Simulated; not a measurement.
Values are calculated unless marked as measured or tabulated.
Species: neutral manganese. Configuration: [Ar] 3d5 4p2 (not the ground configuration).

Level of theory: non-relativistic Kohn-Sham, SCAN, spin-polarised, spherical densities, point nucleus; open shells are filled with parallel spins first; meta-GGA in the generalised Kohn-Sham scheme (a radial shooting solver on a logarithmic mesh with Libxc functionals).

Energy parts (Ry):
total: -2301.75843
kinetic: 2299.97699
electron-nucleus: -5465.52672
Hartree: 968.10123
exchange-correlation: -104.30992

Orbitals (lengths in bohr, moments of r in powers of bohr):
1s up: occ. 1; eigenvalue (Ry) -470.2791; <r> 0.06158
1s down: occ. 1; eigenvalue (Ry) -470.2768; <r> 0.06158
2s up: occ. 1; eigenvalue (Ry) -54.71287; <r> 0.2822
2s down: occ. 1; eigenvalue (Ry) -54.48968; <r> 0.2814
2p up: occ. 3; eigenvalue (Ry) -46.78951; <r> 0.2485
2p down: occ. 3; eigenvalue (Ry) -46.62301; <r> 0.2476
3s up: occ. 1; eigenvalue (Ry) -6.76737; <r> 0.8581
3s down: occ. 1; eigenvalue (Ry) -6.26058; <r> 0.8640
3p up: occ. 3; eigenvalue (Ry) -4.46821; <r> 0.9050
3p down: occ. 3; eigenvalue (Ry) -3.96640; <r> 0.9127
3d up: occ. 5; eigenvalue (Ry) -0.83916; <r> 1.162
4p up: occ. 2; eigenvalue (Ry) -0.23281; <r> 3.858

The highest occupied level is 4p up at -3.168 eV. Spin moment in Bohr magnetons: 7.

Empty levels of this run are not shown, since the potential may be unsettled where no density lies.

The run behind this needed 0.23 s of wall time on one thread (processor not recorded).
